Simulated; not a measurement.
Computed order of ionisation of barium. At each step one electron was removed from each of the four highest sub-shells of the ion before, moves of one valence electron (up to charge 6) and the configuration listed by NIST were tried, and the lowest configuration was kept. All-electron calculation, scalar-relativistic Kohn-Sham, PBEsol, spin-polarised, spherical densities, finite nucleus; Fermi nuclear charge, rms radius of each element as measured or else 0.836 A^(1/3) + 0.57 fm. Program: a radial shooting solver on a logarithmic mesh with Libxc functionals. Open shells are filled with parallel spins first.

| species | lowest configuration found | NIST configuration | margin to the next tried (eV) | IE (eV) | NIST IE (eV) | kind |
|---|---|---|---|---|---|---|
| Ba | [Xe] 6s2 | same | 0.880 | 5.185 | 5.212 | exp. |
| Ba+ | [Xe] 6s1 | same | 0.689 | 10.090 | 10.004 | exp. |
| Ba2+ | [Xe] | same | 19.105 | 36.282 | 35.844 | exp. |
| Ba3+ | [Kr] 4d10 5s2 5p5 | same | 15.731 | 47.296 | 47.0 | semi-emp. |
| Ba4+ | [Kr] 4d10 5s2 5p4 | same | 16.366 | 58.587 | 58 | theory |
| Ba5+ | [Kr] 4d10 5s2 5p3 | same | 17.051 | 73.923 | 71 | theory |
| Ba6+ | [Kr] 4d10 5s2 5p2 | same | 13.852 | 86.574 | 86 | theory |
| Ba7+ | [Kr] 4d10 5s2 5p1 | same | 15.365 | 99.325 | 101 | theory |
| Ba8+ | [Kr] 4d10 5s2 | same | 17.232 | 131.59 | 131 | semi-emp. |
| Ba9+ | [Kr] 4d10 5s1 | same | 73.295 | 147.72 | 146.5 | semi-emp. |
| Ba10+ | [Kr] 4d10 | same | 75.653 | 242.86 | 241 | theory |
| Ba11+ | [Kr] 4d9 | same | 93.312 | 270.08 | 267 | theory |
| Ba12+ | [Kr] 4d8 | same | 94.160 | 297.94 | 296 | theory |
| Ba13+ | [Kr] 4d7 | same | 94.974 | 326.38 | 325 | theory |

Reference values: NIST Atomic Spectra Database (exp. = measured, semi-emp. = semi-empirical, theory = theoretical value adopted there). Open shells are spherical and high-spin; term and fine-structure splittings are not resolved. Spin-orbit splitting is averaged out at the scalar-relativistic level.

Run times: 15 timed runs behind this needed 0.17 to 2.9 s of wall time each (median 0.19 s), on one thread (processor not recorded).
